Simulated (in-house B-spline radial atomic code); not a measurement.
Ionisation energies along the 105-electron series, configuration [Rn] 5f14 6d5, as differences of self-consistent energies. NIST's values go from ground level to ground level; the uncertainty of those that are theory runs from under 0.1 % in few-electron ions to several per cent in heavy many-electron ones. Computed with a radial B-spline atomic code at the basis-set limit: non-relativistic Hartree-Fock, average of the configuration, point nuclei.

For ions that NIST doesn't list, the configuration is carried over from the isoelectronic series.

This level leaves out relativity, spin-orbit splitting included, which matters for heavy ions.

```csv
ion,configuration after,ionisation energy (eV),IE/(q+1)² (eV),-ε less Coulomb ΔSCF (eV),tabulated value (eV),tabulated kind,computed minus tabulated (eV)
Mt4+,[Rn] 5f14 6d4,53.48,2.1391,0.68756,50,tabulated theory,3.48
Ds5+,[Rn] 5f14 6d4,69.24,1.9232,0.6657,65,tabulated theory,4.24
Rg6+,[Rn] 5f14 6d4,86.12,1.7575,0.64998,-,-,-
Cn7+,[Rn] 5f14 6d4,104.06,1.6259,0.63822,-,-,-
Fl9+,[Rn] 5f14 6d4,?,?,?,-,-,-
Mc10+,[Rn] 5f14 6d4,?,?,?,-,-,-
Lv11+,[Rn] 5f14 6d4,185.77,1.29,0.61213,-,-,-
Ts12+,[Rn] 5f14 6d4,208.55,1.234,0.60862,-,-,-
Og13+,[Rn] 5f14 6d4,232.25,1.185,0.60583,-,-,-
```

(1) Fill in the row of Fl9+.

(2) Fill in the row of Mc10+.

## Answers

(1) ionisation energy (eV): 142.98; IE/(q+1)² (eV): 1.4298; -ε less Coulomb ΔSCF (eV): 0.62213.

(2) ionisation energy (eV): 163.90; IE/(q+1)² (eV): 1.3546; -ε less Coulomb ΔSCF (eV): 0.61656.

Run times: 18 timed runs behind this needed 0.09 to 0.17 s of wall time each (median 0.13 s), on one thread (processor not recorded).
